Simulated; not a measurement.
Q: The table gives one normalised radial function P(r) = r R(r) of Pu4+ in [Xe] 4f14 5d10 5f4.25 6s1.75 6p6 (r in bohr). All-electron calculation, scalar-relativistic Kohn-Sham, LDA (Slater exchange, Perdew-Wang correlation), spin-polarised, spherical densities, point nucleus; open shells are filled with parallel spins first (spin-orbit coupling, left out, can overturn this in heavy ions). Program: a radial shooting solver on a logarithmic mesh with Libxc functionals.

| r | P |
|---|---|
| 0.0006209 | 0.0000 |
| 0.0007228 | 0.0000 |
| 0.0008415 | 0.0000 |
| 0.0009718 | 0.0000 |
| 0.001131 | 0.0000 |
| 0.001317 | 0.0000 |
| 0.001533 | 0.0000 |
| 0.001785 | 0.0000 |
| 0.002078 | 0.0001 |
| 0.002419 | 0.0001 |
| 0.002794 | 0.0002 |
| 0.003253 | 0.0002 |
| 0.003786 | 0.0004 |
| 0.004408 | 0.0005 |
| 0.005132 | 0.0008 |
| 0.005974 | 0.0012 |
| 0.006955 | 0.0017 |
| 0.008032 | 0.0025 |
| 0.00935 | 0.0037 |
| 0.01089 | 0.0053 |
| 0.01267 | 0.0078 |
| 0.01475 | 0.0112 |
| 0.01717 | 0.0160 |
| 0.01999 | 0.0227 |
| 0.02309 | 0.0311 |
| 0.02688 | 0.0428 |
| 0.03129 | 0.0577 |
| 0.03643 | 0.0762 |
| 0.04241 | 0.0981 |
| 0.04937 | 0.1221 |
| 0.05748 | 0.1463 |
| 0.06638 | 0.1661 |
| 0.07728 | 0.1786 |
| 0.08997 | 0.1766 |
| 0.1047 | 0.1538 |
| 0.1219 | 0.1058 |
| 0.1419 | 0.0329 |
| 0.1652 | -0.0577 |
| 0.1908 | -0.1458 |
| 0.2222 | -0.2200 |
| 0.2586 | -0.2509 |
| 0.3011 | -0.2203 |
| 0.3505 | -0.1237 |
| 0.4081 | 0.0241 |
| 0.4751 | 0.1888 |
| 0.5486 | 0.3191 |
| 0.6387 | 0.3868 |
| 0.7435 | 0.3541 |
| 0.8656 | 0.2177 |
| 1.008 | 0.0014 |
| 1.173 | -0.2515 |
| 1.366 | -0.4911 |
| 1.577 | -0.6655 |
| 1.836 | -0.7655 |
| 2.138 | -0.7688 |
| 2.488 | -0.6852 |
| 2.897 | -0.5425 |
| 3.373 | -0.3788 |
| 3.926 | -0.2305 |
| 4.534 | -0.1251 |
| 5.279 | -0.0555 |
| 6.145 | -0.0203 |
| 7.154 | -0.0059 |

Which n and l does it have? It may be an empty orbital.

A: n = 6, l = 2: the number of nodes gives n - l - 1 = 3, the rise at small r (about r^(l+1), flatter next to the nucleus through relativity) gives l, and the extent must fit the shell. The curve is that of 6d up; the table hardly tells the two spins apart. 6d up (empty): eigenvalue -34.242 eV, 3 radial nodes at r = 0.150, 0.399, 1.01 bohr, <r> = 2.24 bohr, 90 % of the charge inside 3.23 bohr.

The run behind this took 0.35 s of wall time on one thread (processor not recorded).
